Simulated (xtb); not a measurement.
xtb input (GFN2-xTB):

```bash
xtb mol.xyz --gfn 2 --sp --chrg 0 --uhf 0
```
mol.xyz:
```
3

Al    -0.00000000    -0.00000000    -1.16094063
O     -0.00000000    -0.00000000    -2.75812979
Br     0.00000000     0.00000000     1.06163619
```

Output:

```
           -------------------------------------------------
          |                Calculation Setup                |
           -------------------------------------------------

           -------------------------------------------------
          |                 G F N 2 - x T B                 |
           -------------------------------------------------

        Reference                      10.1021/acs.jctc.8b01176
      * Hamiltonian:
        H0-scaling (s, p, d)           1.850000    2.230000    2.230000
        zeta-weighting                 0.500000
      * Dispersion:
        s8                             2.700000
        a1                             0.520000
        a2                             5.000000
        s9                             5.000000
      * Repulsion:
        kExp                           1.500000    1.000000
        rExp                           1.000000
      * Coulomb:
        alpha                          2.000000
        third order                    shell-resolved
        anisotropic                    true
        a3                             3.000000
        a5                             4.000000
        cn-shift                       1.200000
        cn-exp                         4.000000
        max-rad                        5.000000

          ...................................................
          :                      SETUP                      :
          :.................................................:
          :  # basis functions                  24          :
          :  # atomic orbitals                  22          :
          :  # shells                            8          :
          :  # electrons                        16          :
          :  max. iterations                   250          :
          :  Hamiltonian                  GFN2-xTB          :
          :  restarted?                      false          :
          :  GBSA solvation                  false          :
          :  PC potential                    false          :
          :  electronic temp.          300.0000000     K    :
          :  accuracy                    1.0000000          :
          :  -> integral cutoff          0.2500000E+02      :
          :  -> integral neglect         0.1000000E-07      :
          :  -> SCF convergence          0.1000000E-05 Eh   :
          :  -> wf. convergence          0.1000000E-03 e    :
          :  Broyden damping             0.4000000          :
          :  net charge                          0          :
          :  unpaired electrons                  0          :
          ...................................................

 iter      E             dE          RMSdq      gap      omega  full diag
   1     -9.2545065 -0.925451E+01  0.408E+01    4.33       0.0  T
   2     -9.3167249 -0.622184E-01  0.315E+01    3.47       1.0  T
   3     -9.2001254  0.116600E+00  0.204E+01    4.48       1.0  T
   4     -9.3346740 -0.134549E+00  0.214E+00    3.22       1.0  T
   5     -9.3368259 -0.215186E-02  0.229E+00    3.34       1.0  T
   6     -9.3322526  0.457330E-02  0.498E+00    3.81       1.0  T
   7     -9.3377176 -0.546497E-02  0.899E-01    3.60       1.0  T
   8     -9.3377502 -0.326731E-04  0.501E-01    3.49       1.0  T
   9     -9.3379960 -0.245800E-03  0.247E-01    3.58       1.0  T
  10     -9.3379812  0.148782E-04  0.200E-01    3.50       1.0  T
  11     -9.3380768 -0.956684E-04  0.428E-02    3.53       1.3  T
  12     -9.3380779 -0.102488E-05  0.316E-02    3.53       1.8  T
  13     -9.3380797 -0.182596E-05  0.742E-03    3.53       7.8  T
  14     -9.3380798 -0.981648E-07  0.126E-03    3.54      45.9  T
  15     -9.3380798 -0.404930E-08  0.173E-04    3.54     333.3  T
  16     -9.3380798 -0.146017E-11  0.211E-05    3.54    2730.8  T

   *** convergence criteria satisfied after 16 iterations ***

         #    Occupation            Energy/Eh            Energy/eV
      -------------------------------------------------------------
         1        2.0000           -0.8780457             -23.8928
         2        2.0000           -0.6370067             -17.3338
         3        2.0000           -0.5303381             -14.4312
         4        2.0000           -0.4936528             -13.4330
         5        2.0000           -0.4936528             -13.4330
         6        2.0000           -0.4575766             -12.4513
         7        2.0000           -0.4449705             -12.1083
         8        2.0000           -0.4449705             -12.1083 (HOMO)
         9                         -0.3150392              -8.5727 (LUMO)
        10                         -0.1963960              -5.3442
        11                         -0.1963960              -5.3442
        12                         -0.1596811              -4.3451
        13                         -0.1596811              -4.3451
       ...                                ...                  ...
        22                          2.0172941              54.8934
      -------------------------------------------------------------
                  HL-Gap            0.1299313 Eh            3.5356 eV
             Fermi-level           -0.3800048 Eh          -10.3405 eV

 SCC (total)                   0 d,  0 h,  0 min,  0.005 sec
 SCC setup                      ...        0 min,  0.000 sec (  1.606%)
 Dispersion                     ...        0 min,  0.000 sec (  0.457%)
 classical contributions        ...        0 min,  0.000 sec (  0.273%)
 integral evaluation            ...        0 min,  0.001 sec ( 15.167%)
 iterations                     ...        0 min,  0.003 sec ( 59.873%)
 molecular gradient             ...        0 min,  0.001 sec ( 20.846%)
 printout                       ...        0 min,  0.000 sec (  1.530%)

         :::::::::::::::::::::::::::::::::::::::::::::::::::::
         ::                     SUMMARY                     ::
         :::::::::::::::::::::::::::::::::::::::::::::::::::::
         :: total energy              -9.298676367635 Eh    ::
         :: gradient norm              0.045625219204 Eh/a0 ::
         :: HOMO-LUMO gap              3.535609809159 eV    ::
         ::.................................................::
         :: SCC energy                -9.338079824448 Eh    ::
         :: -> isotropic ES            0.062076251501 Eh    ::
         :: -> anisotropic ES          0.008817325826 Eh    ::
         :: -> anisotropic XC         -0.020604516927 Eh    ::
         :: -> dispersion             -0.001536237229 Eh    ::
         :: repulsion energy           0.039403456813 Eh    ::
         :: add. restraining           0.000000000000 Eh    ::
         :: total charge              -0.000000000000 e     ::
         :::::::::::::::::::::::::::::::::::::::::::::::::::::

           -------------------------------------------------
          |                Property Printout                |
           -------------------------------------------------

    * Orbital Energies and Occupations

         #    Occupation            Energy/Eh            Energy/eV
      -------------------------------------------------------------
         1        2.0000           -0.8780457             -23.8928
         2        2.0000           -0.6370067             -17.3338
         3        2.0000           -0.5303381             -14.4312
         4        2.0000           -0.4936528             -13.4330
         5        2.0000           -0.4936528             -13.4330
         6        2.0000           -0.4575766             -12.4513
         7        2.0000           -0.4449705             -12.1083
         8        2.0000           -0.4449705             -12.1083 (HOMO)
         9                         -0.3150392              -8.5727 (LUMO)
Note: The following floating-point exceptions are signalling: IEEE_DENORMAL
normal termination of xtb
        10                         -0.1963960              -5.3442
        11                         -0.1963960              -5.3442
        12                         -0.1596811              -4.3451
        13                         -0.1596811              -4.3451
        14                         -0.0195513              -0.5320
        15                         -0.0153662              -0.4181
        16                         -0.0153662              -0.4181
        17                         -0.0003184              -0.0087
        18                         -0.0003184              -0.0087
        19                          0.2033975               5.5347
       ...                                ...                  ...
        22                          2.0172941              54.8934
      -------------------------------------------------------------
                  HL-Gap            0.1299313 Eh            3.5356 eV
             Fermi-level           -0.3800048 Eh          -10.3405 eV

     #   Z          covCN         q      C6AA      α(0)
     1  13 Al       1.529     0.435   195.810    34.478
     2   8 O        0.735    -0.438    22.501     6.357
     3  35 Br       0.793     0.002   184.546    21.902

 Mol. C6AA /au·bohr⁶  :        993.691651
 Mol. C8AA /au·bohr⁸  :      67751.370709
 Mol. α(0) /au        :         62.736532

Wiberg/Mayer (AO) data.
largest (>0.10) Wiberg bond orders for each atom

 ---------------------------------------------------------------------------
     #   Z sym  total        # sym  WBO       # sym  WBO       # sym  WBO
 ---------------------------------------------------------------------------
     1  13 Al   3.663 --     2 O    2.177     3 Br   1.486
     2   8 O    2.333 --     1 Al   2.177     3 Br   0.156
     3  35 Br   1.643 --     1 Al   1.486     2 O    0.156
 ---------------------------------------------------------------------------

Topologies differ in total number of bonds
Writing topology from bond orders to xtbtopo.mol

molecular dipole:
                 x           y           z       tot (Debye)
 q only:        0.000       0.000       1.330
   full:       -0.000      -0.000       0.625       1.587
molecular quadrupole (traceless):
                xx          xy          yy          xz          yz          zz
 q only:        4.891       0.000       4.891       0.000       0.000      -9.782
  q+dip:        7.002       0.000       7.002      -0.000      -0.000     -14.004
   full:       10.104       0.000      10.104      -0.000      -0.000     -20.208

           -------------------------------------------------
          | TOTAL ENERGY               -9.298676367635 Eh   |
          | GRADIENT NORM               0.045625219204 Eh/α |
          | HOMO-LUMO GAP               3.535609809159 eV   |
           -------------------------------------------------

------------------------------------------------------------------------
------------------------------------------------------------------------
 total:
 SCF:
```
